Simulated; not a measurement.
Species: BH, net charge 0, triplet state. 
Coordinates optimised at B3LYP-D3(BJ)/def2-TZVP:
```xyz
2

B      0.0000     0.0000    -0.1987
H      0.0000     0.0000     0.9933
```
Charge 0, spin multiplicity 3.

Property: vertical singlet-triplet gap (E(singlet) - E(triplet); the singlet is one closed-shell determinant, which may describe it poorly; each state is the SCF solution reached for its spin; for the singlet the Hartree-Fock reference is unstable and T1 is 0.014), in kcal/mol. Frozen core in correlated methods unless marked; unrestricted references for open shells; no spin-orbit coupling. Non-relativistic. CBS marks a two-point X^-3 extrapolation of the correlation energy; Hartree-Fock from the larger set.

CCSD(T)/CBS(aug-cc-pVTZ,aug-cc-pVQZ) gives -30.2 kcal/mol.

Problem. Another calculation gave -30.6 kcal/mol. Which level was it?
(A) wB97M-V/def2-TZVPD
(B) CAM-B3LYP/def2-TZVPD
(C) PBE/def2-TZVPD
(D) r2SCAN/def2-TZVPD

Solution. A, wB97M-V/def2-TZVPD. The others give -24.9 (CAM-B3LYP), -14.1 (r2SCAN), -20.9 (PBE) kcal/mol.
